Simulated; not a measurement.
CH₂N, charge -1, singlet, at a GFN2-xTB geometry (a state made from the parent by changing its charge) (a gas-phase anion, which may not be bound at this level); MP2/def2-SVP.

Input for the program:
Input:
```yaml
crystal:
  periodic: [false, false, false]
  atoms:
    - {symbol: C, position_ang: [-0.45183681, 0.10092825, 0.01790786]}
    - {symbol: N, position_ang: [0.72065463, -0.16097496, -0.02856204]}
    - {symbol: H, position_ang: [-1.37137547, -0.66351356, 0.09251009]}
    - {symbol: H, position_ang: [-0.96218607, 1.18476876, -0.00002295]}
basis:
  gaussian:
    orbitals: def2-SVP
total_charge: -1
magnetization: {spin_polarized: false}
correlation: {method: mp2}
```

It wrote (shortened):

```
Functional definition: HF
392 factors; integrals over basis functions are off by at most 1.3e-3 eV
mean field evaluation 1: about -2537.2404 eV, gradient 2.1e1 eV
mean field evaluation 2: about -2537.2444 eV, gradient 2.1e1 eV
mean field evaluation 4: about -2538.6506 eV, gradient 3.0e0 eV
mean field evaluation 8: about -2538.7105 eV, gradient 1.4e-1 eV
mean field -2538.71069554 eV, -93.2958972614 hartree, gradient 1.0e-6 eV, S^2 0.000000; 0 other end points of the search recorded, 0 dependent functions left out
2 core orbitals not correlated
reference -2538.71069554 eV, -93.2958972614 hartree; 6, 6 occupied and 30, 30 virtual orbitals, 392 factors
second order -8.21642102 eV of doubles, -0.00000000 eV of singles
Total energy: -2546.92711657 eV, -93.5978451647 hartree
```
